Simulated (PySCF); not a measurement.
Several orderings of computed values.

All species are isolated and taken at one optimised geometry, non-relativistic unless stated. Electronic properties by PySCF.

Dipoles, sizes and rotational constants follow the conformer. The torsions of the flexible species, by atom-mapped SMILES:
- `[CH3:1][O:2][C:3](=[O:4])[c:5]1[cH:6][n:7][n:8][cH:9][n:10]1`: C1–O2–C3–O4 0°, O2–C3–C5–C6 180°
- `[CH3:1][CH2:2][Si:3]1([OH:4])[CH2:5][S:6][CH2:7]1`: C1–C2–Si3–O4 -59°, H–O4–Si3–C2 -178°
- `[CH3:1][C@H:2]([SH:3])[C:4](=[O:5])[CH2:6][SiH3:7]`: C1–C2–C4–O5 25°, C2–C4–C6–Si7 91°, H–S3–C2–C1 -63°

**Question.** Rank by electronic spatial extent ⟨r²⟩ about the centre of nuclear charge, lowest first (CAM-B3LYP/def2-SVPD at GFN2-xTB geometries).
A. `Fc1ccc(F)nc1`
B. `C/C=C/Cl`
C. `COC(=O)c1cnncn1`
D. `ClC1CC1`
E. `CC[Si]1(O)CSC1`
F. `c1(F)cccc(n1)F`

**Answer.** D (375 bohr²), B (507 bohr²), F (832 bohr²), A (871 bohr²), E (1265 bohr²), C (1512 bohr²).

**Question.** Rank by HOMO energy, lowest first (CAM-B3LYP/def2-SVPD at GFN2-xTB geometries).
A. `Fc1ccc(F)nc1`
B. `CC[Si]1(O)CSC1`
C. `C#CC=O`
D. `C#Cc1cnncc1C#N`

**Answer.** C (-9.77 eV), A (-8.98 eV), D (-8.88 eV), B (-7.60 eV).

**Question.** By how much do the two ends of that ranking differ?

**Answer.** By 2.17 eV, between `CC[Si]1(O)CSC1` and `C#CC=O`.

**Question.** Rank by dipole moment, highest first (CAM-B3LYP/def2-SVPD at GFN2-xTB geometries).
A. `C(#N)c1c(C#C)cnnc1`
B. `ClC1CC1`
C. `Fc1cccc(F)n1`
D. `C#CC=O`
E. `COC(=O)c1cnncn1`
F. `CC[Si]1(O)CSC1`
G. `Fc1cnc(F)cc1`

**Answer.** C (3.99 D), E (3.33 D), D (3.08 D), A (2.81 D), G (2.40 D), B (2.05 D), F (1.53 D).

**Question.** By how much do the two ends of that ranking differ?

**Answer.** By 2.46 D, between `Fc1cccc(F)n1` and `CC[Si]1(O)CSC1`.

**Question.** Rank by lowest singlet excitation, highest first (TDDFT CAM-B3LYP/def2-SVPD at GFN2-xTB geometries).
A. `Fc1cncc(F)c1`
B. `COC(=O)c1cnncn1`
C. `Fc1ccc(F)nc1`
D. `[SiH3]CC(=O)[C@H](C)S`
E. `c1c(c(cnn1)C#C)C#N`
F. `ClC1CC1`
G. `CC[Si]1(O)CSC1`

**Answer.** F (6.98 eV), C (5.31 eV), A (5.13 eV), G (4.91 eV), D (4.40 eV), E (3.19 eV), B (2.91 eV).

**Question.** Rank by smallest rotational constant, lowest first (GFN2-xTB).
A. `C#CC=O`
B. `C[C@@H](C(C[SiH3])=O)S`
C. `Fc1cncc(F)c1`
D. `ClC1CC1`
E. `C/C=C/Cl`

**Answer.** B (0.909 GHz), C (1.223 GHz), E (2.371 GHz), D (3.632 GHz), A (4.561 GHz).

**Question.** Rank by lowest triplet excitation (Tamm–Dancoff), highest first (TDA CAM-B3LYP/def2-SVPD at GFN2-xTB geometries).
A. `C[C@H](S)C(=O)C[SiH3]`
B. `Fc1cncc(c1)F`
C. `C(#C)C=O`
D. `C#Cc1cnncc1C#N`

**Answer.** B (4.24 eV), A (3.88 eV), C (3.26 eV), D (2.52 eV).

**Question.** By how much do the two ends of that ranking differ?

**Answer.** By 1.72 eV, between `Fc1cncc(F)c1` and `C#Cc1cnncc1C#N`.

Timing: 10 timed runs behind this (TDDFT CAM-B3LYP/def2-SVPD; inputs of 6 to 17 atoms) took 4.6 s to 1.7 min of wall time each (median 33 s), on one thread of various Arm Neoverse and Intel Xeon processors (where recorded). Some hosts were shared with other jobs.
